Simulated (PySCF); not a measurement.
Shifts of the heteroatoms

Geometry:
```json
{"atom": "F1", "x (Å)": "-0.356", "y (Å)": "2.700", "z (Å)": "-0.007"}
{"atom": "C2", "x (Å)": "-0.182", "y (Å)": "1.382", "z (Å)": "-0.005"}
{"atom": "C3", "x (Å)": "-1.286", "y (Å)": "0.533", "z (Å)": "-0.032"}
{"atom": "F4", "x (Å)": "-2.515", "y (Å)": "1.040", "z (Å)": "-0.060"}
{"atom": "C5", "x (Å)": "-1.105", "y (Å)": "-0.848", "z (Å)": "-0.028"}
{"atom": "F6", "x (Å)": "-2.159", "y (Å)": "-1.658", "z (Å)": "-0.054"}
{"atom": "C7", "x (Å)": "0.182", "y (Å)": "-1.381", "z (Å)": "0.000"}
{"atom": "F8", "x (Å)": "0.356", "y (Å)": "-2.699", "z (Å)": "0.003"}
{"atom": "C9", "x (Å)": "1.286", "y (Å)": "-0.533", "z (Å)": "0.027"}
{"atom": "F10", "x (Å)": "2.514", "y (Å)": "-1.041", "z (Å)": "0.055"}
{"atom": "C11", "x (Å)": "1.105", "y (Å)": "0.848", "z (Å)": "0.025"}
{"atom": "F12", "x (Å)": "2.160", "y (Å)": "1.657", "z (Å)": "0.050"}
```

How the numbers were obtained: shielding tensors at PBE0/pcSseg-1 (GIAO), GFN2-xTB geometry, in PySCF 2.14.0 with density-fitted response routines (isolated molecule, a single conformation, rapidly exchanging positions averaged, non-relativistic).

Where does 19F resonate?

## Answers


| atoms | environment | σ (ppm) | δ (ppm) |
| --- | --- | --- | --- |
| F1/F4/F6/F8/F10/F12 | aryl fluorine | 345.8 | -166.0 |

Shieldings were converted by a linear fit to measured shifts: 19F: δ = 146.13 − 0.903σ +14.6 on sp3 carbon (rms 6.0 ppm, 223 shifts, 7.0 ppm with the 5 outliers that the fit left out vs CFCl3, solution or neat liquid). A few per cent of atoms miss by over 2 rms, more outside the fitted compound classes.

On a 300 MHz spectrometer 19F resonates near 282.3 MHz, so 1 ppm is 282.3 Hz.

Time and hardware: the PBE0/pcSseg-1 NMR shielding run behind this (12 atoms in its input) took 32 s of wall time on one thread (processor not recorded).
